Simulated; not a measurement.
The numbers below are computed, except where a source is named.
Species: Db2+. Configuration: [Rn] 5f14 6d2 7s1. Level of theory: non-relativistic Kohn-Sham, Tao-Mo meta-GGA, spin-polarised, spherical densities, point nucleus; open shells are filled with parallel spins first (spin-orbit coupling, left out, can overturn this in heavy ions); meta-GGA in the generalised Kohn-Sham scheme; relativity is left out, which matters for an element this heavy (a radial shooting solver on a logarithmic mesh with Libxc functionals).

Normalised radial functions P(r) = r R(r), r in bohr:

| r | 5f down | 6p up | 6p down |
|---|---|---|---|
| 0.002735 | 0.0000 | 0.0078 | 0.0079 |
| 0.003209 | 0.0000 | 0.0104 | 0.0106 |
| 0.003736 | 0.0000 | 0.0138 | 0.0139 |
| 0.004384 | 0.0000 | 0.0183 | 0.0185 |
| 0.005145 | 0.0000 | 0.0242 | 0.0245 |
| 0.006037 | 0.0000 | 0.0317 | 0.0322 |
| 0.007029 | 0.0001 | 0.0408 | 0.0413 |
| 0.008248 | 0.0001 | 0.0525 | 0.0532 |
| 0.009679 | 0.0003 | 0.0668 | 0.0676 |
| 0.01136 | 0.0005 | 0.0837 | 0.0848 |
| 0.01333 | 0.0008 | 0.1030 | 0.1044 |
| 0.01552 | 0.0014 | 0.1230 | 0.1246 |
| 0.01821 | 0.0026 | 0.1444 | 0.1463 |
| 0.02137 | 0.0045 | 0.1638 | 0.1660 |
| 0.02508 | 0.0078 | 0.1779 | 0.1803 |
| 0.02943 | 0.0133 | 0.1822 | 0.1846 |
| 0.03426 | 0.0218 | 0.1723 | 0.1746 |
| 0.0402 | 0.0358 | 0.1425 | 0.1444 |
| 0.04718 | 0.0576 | 0.0895 | 0.0906 |
| 0.05537 | 0.0903 | 0.0139 | 0.0141 |
| 0.06497 | 0.1374 | -0.0768 | -0.0778 |
| 0.07564 | 0.1984 | -0.1630 | -0.1651 |
| 0.08876 | 0.2810 | -0.2313 | -0.2344 |
| 0.1042 | 0.3802 | -0.2506 | -0.2539 |
| 0.1222 | 0.4877 | -0.1999 | -0.2026 |
| 0.1434 | 0.5871 | -0.0763 | -0.0772 |
| 0.167 | 0.6516 | 0.0862 | 0.0873 |
| 0.196 | 0.6597 | 0.2523 | 0.2557 |
| 0.23 | 0.5785 | 0.3449 | 0.3494 |
| 0.2699 | 0.3913 | 0.3067 | 0.3106 |
| 0.3167 | 0.1029 | 0.1266 | 0.1280 |
| 0.3687 | -0.2359 | -0.1280 | -0.1299 |
| 0.4327 | -0.6080 | -0.3825 | -0.3878 |
| 0.5077 | -0.9285 | -0.5068 | -0.5134 |
| 0.5958 | -1.1374 | -0.4265 | -0.4314 |
| 0.6992 | -1.2050 | -0.1508 | -0.1514 |
| 0.814 | -1.1462 | 0.2136 | 0.2181 |
| 0.9553 | -0.9907 | 0.5915 | 0.6002 |
| 1.121 | -0.7861 | 0.8626 | 0.8725 |
| 1.315 | -0.5745 | 0.9717 | 0.9786 |
| 1.531 | -0.3948 | 0.9257 | 0.9265 |
| 1.797 | -0.2445 | 0.7641 | 0.7589 |
| 2.109 | -0.1378 | 0.5522 | 0.5438 |
| 2.475 | -0.0698 | 0.3495 | 0.3406 |
| 2.904 | -0.0313 | 0.1922 | 0.1849 |
| 3.381 | -0.0128 | 0.0948 | 0.0894 |
| 3.968 | -0.0042 | 0.0382 | 0.0348 |
| 4.656 | -0.0011 | 0.0126 | 0.0111 |
| 5.464 | -0.0002 | 0.0033 | 0.0028 |
| 6.412 | 0.0000 | 0.0007 | 0.0005 |
| 7.465 | 0.0000 | 0.0001 | 0.0001 |
| 8.76 | 0.0000 | 0.0000 | 0.0000 |
| 10.28 | 0.0000 | 0.0000 | 0.0000 |

5f down: eigenvalue -53.820 eV, 1 radial node at r = 0.332 bohr, <r> = 0.844 bohr, 90 % of the charge inside 1.30 bohr. 6p up: eigenvalue -50.292 eV, 4 radial nodes at r = 0.0568, 0.154, 0.343, 0.747 bohr, <r> = 1.51 bohr, 90 % of the charge inside 2.17 bohr. 6p down: eigenvalue -49.092 eV, 4 radial nodes at r = 0.0568, 0.154, 0.343, 0.746 bohr, <r> = 1.50 bohr, 90 % of the charge inside 2.15 bohr.

Run time: the calculation behind this took 0.38 s on one thread (processor not recorded).
